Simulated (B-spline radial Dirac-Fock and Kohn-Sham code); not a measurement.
Subshell cross sections of Md⁵⁺, photon energy 192 eV

System: Md⁵⁺, configuration [Rn] 5f10.

Input of the calculation (task.json; shells as n, l, electrons):

```json
{"items": [{
  "Z": 101,
  "q": 5,
  "cfg": [[1, 0, 2], [2, 0, 2], [2, 1, 6], [3, 0, 2], [3, 1, 6], [3, 2, 10], [4, 0, 2], [4, 1, 6], [4, 2, 10], [4, 3, 14], [5, 0, 2], [5, 1, 6], [5, 2, 10], [5, 3, 10], [6, 0, 2], [6, 1, 6]],
  "A": 258,
  "rrms": 5.8921,
  "do": ["binding", "quiet", "photo", "scan"],
  "hv": [34.5, 38.4, 47.7, 68.9, 176.0, 192.0, 241.0, 371.0, 392.0, 425.0, 710.0, 797.0, 1420.0, 3880.0, 4840.0, 5390.0, 15700.0, 18900.0, 31800.0, 33900.0, 52400.0, 80600.0, 125000.0, 156000.0]
}]}
```

Command: `python xray_run.py task.json out`

The computed values come from a radial finite-basis atomic code: a relativistic central-field model (Hartree-Slater potential of the initial state, Latter tail, multipole expansion of the photon field, Dirac-Fock thresholds). The asymmetry parameter β is from the dipole term alone. Kinetic energies are from the vacuum level. Open shells are spread statistically over j, without multiplet splitting.

```
subshell  electrons  binding (eV)  kinetic (eV)  σ (kb)      β
   5f5/2       4.29         79.01         113.0     536   1.11
   5f7/2       5.71         76.48         115.5     563   1.26
      6s          2         135.8         56.16    47.8  -0.55
   6p1/2          2         105.7         86.28     106   1.23
   6p3/2          4         85.72         106.3     124  -0.40
```

Branching ratios of the spin-orbit partners (statistical value in brackets): 5f 1.05 (1.33), 6p 1.17 (2.00).

At such low photon energies correlation between channels can change these cross sections by tens of per cent.

Run: 7.8 s of CPU time on 1 thread of Neoverse-V1 (shared host), peak memory 0.44 GiB.
